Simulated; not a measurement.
Someone proposes this structure and relaxes it. C2Ge2, start arrangement: tetrahedron, atoms in the order Ge-C-Ge-C.

```xyz
4

Ge     0.0000     0.0000     1.1927
C      1.1335     0.0000    -0.3976
Ge    -0.5668     0.9816    -0.3976
C     -0.5668    -0.9816    -0.3976
```
Charge 0, spin multiplicity 1.

Calculation: PBE0-D3(BJ)/def2-TZVP, restricted.

After 24 energy evaluations the energy has fallen by 213.7 kcal/mol and the atoms rearrange to a network that is planar, 5 bonds (1 C with 2 neighbours, 1 C with 3 neighbours, 1 Ge with 2 neighbours, 1 Ge with 3 neighbours), SMILES [C]1=[Ge]2[Ge]=[C]12. Against the start: No longer counted as bonds: C2–Ge3 (1.96 → 3.13 Å). Newly counted as bonds: C2–C4 (1.96 → 1.30 Å). The end point (Cs): minimum.

Final geometry:
```xyz
4

Ge     0.1672     0.0826     1.3944
C      0.9739    -1.0373    -0.1742
Ge    -1.2253     1.1570    -0.5882
C      0.0840    -0.2023    -0.6320
```

The multiplicity was held at 1; other spin states were not compared, and one may lie lower. Bonds are judged by distance (1.2 times the sum of covalent radii, 1.32 for bridging hydrogen, 1.5 where pieces are held stiffly; atoms across a flat four-ring of two O, N, S or halogen bridges, and doubly bridged s-block atoms, are not joined).
